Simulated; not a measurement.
Relaxation of CH4Ge2 (drawn as [H][Ge@SP1]1=[GeH][CH2]1; pre-relaxed with PBE0/def2-TZVP). Method: frozen-core MP2/def2-TZVP, restricted.

Input:
```yaml
crystal:
  periodic: [false, false, false]
  atoms:
    - { symbol: C, position_ang: [-0.084767, -0.866292, -0.295791] }
    - { symbol: Ge, position_ang: [-1.134626, 0.54723, 0.644791] }
    - { symbol: Ge, position_ang: [1.248722, 0.618411, -0.246835] }
    - { symbol: H, position_ang: [-0.44655, -1.13802, -1.284552] }
    - { symbol: H, position_ang: [0.164974, -1.739537, 0.30207] }
    - { symbol: H, position_ang: [-0.222465, 1.632107, -0.46441] }
    - { symbol: H, position_ang: [0.474811, 0.946201, 1.344727] }
basis:
  gaussian: { orbitals: def2-TZVP }
correlation:
  method: mp2
scf:
  omitted_lower_state_checks: [cluster_reference, increment]
magnetization:
  spin_polarized: false
relax:
  f_tol: 0.004
  max_steps: 150
  escape_saddle: false
```

Output:

```
[...]
these checks for a lower state are left out or cut short: cluster_reference, increment
integrals: 0.17 GiB planned
1119 factors; integrals over basis functions are off by at most 2.4e-4 eV
mean field: 0.73 GiB planned
mean field evaluation 1: about -114036.7409 eV, gradient 3.1e1 eV
mean field evaluation 2: about -114036.9002 eV, gradient 3.1e1 eV
mean field evaluation 4: about -114039.7130 eV, gradient 3.1e0 eV
mean field evaluation 8: about -114039.7809 eV, gradient 2.9e-1 eV
mean field -114039.78168913 eV, -4190.8846781353 hartree, gradient 1.3e-6 eV, S^2 0.000000; 0 other end points of the search recorded, 0 dependent functions left out
19 core orbitals not correlated
reference -114039.78168913 eV, -4190.8846781353 hartree; 18, 18 occupied and 114, 114 virtual orbitals, 1119 factors
densities: 0.58 GiB planned
second order -17.86007383 eV of doubles, -0.00000000 eV of singles
the calculation of the forces begins
mean field evaluation 16: about -114039.6045 eV, gradient 1.0e0 eV
relax step   1: F+E_penalty+E_count = -114057.64176296 eV  Δ(F+E_penalty+E_count) = +0.000e0 eV  max|allowed force component| = 2.799e-1 eV/Å  Δτ_max = 0.0000 Å  (57 SCF iters, accepted)
these checks for a lower state are left out or cut short: starts, cluster_reference, orbital_swaps, neighbouring_geometries, increment
integrals: 0.17 GiB planned
1119 factors; integrals over basis functions are off by at most 2.4e-4 eV
mean field: 0.73 GiB planned
mean field -114039.77084012 eV, -4190.8842794416 hartree, gradient 2.6e-6 eV, S^2 0.000000; 0 other end points of the search recorded, 0 dependent functions left out
19 core orbitals not correlated
reference -114039.77084012 eV, -4190.8842794416 hartree; 18, 18 occupied and 114, 114 virtual orbitals, 1119 factors
densities: 0.58 GiB planned
second order -17.87607486 eV of doubles, -0.00000000 eV of singles
the calculation of the forces begins
relax step   2: F+E_penalty+E_count = -114057.64691499 eV  Δ(F+E_penalty+E_count) = -5.152e-3 eV  max|allowed force component| = 3.937e-2 eV/Å  Δτ_max = 0.0129 Å  (55 SCF iters, accepted)
these checks for a lower state are left out or cut short: starts, cluster_reference, orbital_swaps, neighbouring_geometries, increment
integrals: 0.17 GiB planned
1119 factors; integrals over basis functions are off by at most 2.4e-4 eV
mean field: 0.73 GiB planned
mean field evaluation 32: about -114039.7714 eV, gradient 4.5e-4 eV
mean field -114039.77142093 eV, -4190.8843007859 hartree, gradient 4.0e-6 eV, S^2 0.000000; 0 other end points of the search recorded, 0 dependent functions left out
19 core orbitals not correlated
reference -114039.77142093 eV, -4190.8843007859 hartree; 18, 18 occupied and 114, 114 virtual orbitals, 1119 factors
densities: 0.58 GiB planned
second order -17.87555445 eV of doubles, -0.00000000 eV of singles
the calculation of the forces begins
relax step   3: F+E_penalty+E_count = -114057.64697538 eV  Δ(F+E_penalty+E_count) = -6.039e-5 eV  max|allowed force component| = 2.664e-2 eV/Å  Δτ_max = 0.0038 Å  (37 SCF iters, accepted)
these checks for a lower state are left out or cut short: starts, cluster_reference, orbital_swaps, neighbouring_geometries, increment
integrals: 0.17 GiB planned
1119 factors; integrals over basis functions are off by at most 2.4e-4 eV
mean field: 0.73 GiB planned
mean field -114039.77184826 eV, -4190.8843164900 hartree, gradient 2.4e-6 eV, S^2 0.000000; 0 other end points of the search recorded, 0 dependent functions left out
19 core orbitals not correlated
reference -114039.77184826 eV, -4190.8843164900 hartree; 18, 18 occupied and 114, 114 virtual orbitals, 1119 factors
densities: 0.58 GiB planned
second order -17.87519502 eV of doubles, -0.00000000 eV of singles
the calculation of the forces begins
relax step   4: F+E_penalty+E_count = -114057.64704328 eV  Δ(F+E_penalty+E_count) = -6.791e-5 eV  max|allowed force component| = 8.605e-3 eV/Å  Δτ_max = 0.0022 Å  (36 SCF iters, accepted)
these checks for a lower state are left out or cut short: starts, cluster_reference, orbital_swaps, neighbouring_geometries, increment
integrals: 0.17 GiB planned
1119 factors; integrals over basis functions are off by at most 2.4e-4 eV
mean field: 0.73 GiB planned
mean field -114039.77176620 eV, -4190.8843134744 hartree, gradient 2.3e-6 eV, S^2 0.000000; 0 other end points of the search recorded, 0 dependent functions left out
19 core orbitals not correlated
reference -114039.77176620 eV, -4190.8843134744 hartree; 18, 18 occupied and 114, 114 virtual orbitals, 1119 factors
densities: 0.58 GiB planned
second order -17.87527860 eV of doubles, -0.00000000 eV of singles
the calculation of the forces begins
relax step   5: F+E_penalty+E_count = -114057.64704481 eV  Δ(F+E_penalty+E_count) = -1.523e-6 eV  max|allowed force component| = 1.779e-3 eV/Å  Δτ_max = 0.0003 Å  (36 SCF iters, accepted)
these checks for a lower state are left out or cut short: cluster_reference, increment
integrals: 0.17 GiB planned
1119 factors; integrals over basis functions are off by at most 2.4e-4 eV
mean field: 0.73 GiB planned
mean field evaluation 64: about -114039.7718 eV, gradient 1.7e-4 eV
mean field -114039.77176620 eV, -4190.8843134744 hartree, gradient 2.3e-6 eV, S^2 0.000000; 1 other end points of the search recorded, 0 dependent functions left out
19 core orbitals not correlated
reference -114039.77176620 eV, -4190.8843134744 hartree; 18, 18 occupied and 114, 114 virtual orbitals, 1119 factors
densities: 0.58 GiB planned
second order -17.87527860 eV of doubles, -0.00000000 eV of singles
the calculation of the forces begins
Total energy: -114057.64704481 eV, -4191.5412178467 hartree
Atom 0 at    -0.084877    -0.867458    -0.296176 Å, force     0.000071     0.000872     0.000270 eV/Å
Atom 1 at    -1.124957     0.552030     0.642884 Å, force    -0.000268     0.000841     0.000428 eV/Å
Atom 2 at     1.239938     0.622660    -0.241829 Å, force     0.000443     0.000874     0.000168 eV/Å
Atom 3 at    -0.447253    -1.133220    -1.286050 Å, force    -0.000662    -0.000264    -0.001779 eV/Å
Atom 4 at     0.166409    -1.736879     0.306120 Å, force     0.000500    -0.001399     0.001223 eV/Å
Atom 5 at    -0.220205     1.621476    -0.459205 Å, force    -0.000250    -0.000269    -0.000699 eV/Å
Atom 6 at     0.471044     0.941492     1.334256 Å, force     0.000165    -0.000656     0.000389 eV/Å
Dipole moment:    -0.010006    -0.102252    -0.034912 e Å
Checks for a lower state left out: cluster_reference, increment
```

Vibrations at the relaxed geometry, end of the output:

```
densities: 0.58 GiB planned
second order -17.87535149 eV of doubles, -0.00000000 eV of singles
the calculation of the forces begins
Total energy: -114057.64704597 eV, -4191.5412178896 hartree
Atom 0 at    -0.084877    -0.867458    -0.296175 Å, force     0.000074     0.000871     0.000269 eV/Å
Atom 1 at    -1.124957     0.552030     0.642884 Å, force    -0.000268     0.000848     0.000431 eV/Å
Atom 2 at     1.239938     0.622660    -0.241829 Å, force     0.000440     0.000869     0.000166 eV/Å
Atom 3 at    -0.447253    -1.133220    -1.286050 Å, force    -0.000658    -0.000264    -0.001781 eV/Å
Atom 4 at     0.166409    -1.736879     0.306120 Å, force     0.000499    -0.001398     0.001223 eV/Å
Atom 5 at    -0.220205     1.621476    -0.459205 Å, force    -0.000253    -0.000270    -0.000697 eV/Å
Atom 6 at     0.471044     0.941492     1.334256 Å, force     0.000165    -0.000656     0.000387 eV/Å
Dipole moment:    -0.010007    -0.102252    -0.034912 e Å
Vibrations: 315.19 435.94 461.22 648.24 751.34 779.39 813.44 929.18 1018.12 1022.52 1403.46 1490.01 1592.19 3133.40 3223.69 cm⁻¹, zero-point energy 1.116933 eV
Checks for a lower state left out: cluster_reference, increment
```

Outcome: it keeps the bonding that the shown geometry already has, which is not the intended one; minimum. Bonds are judged by distance (1.2 times the sum of covalent radii, 1.32 for bridging hydrogen, 1.5 where pieces are held stiffly; atoms across a flat four-ring of two O, N, S or halogen bridges, and doubly bridged s-block atoms, are not joined).
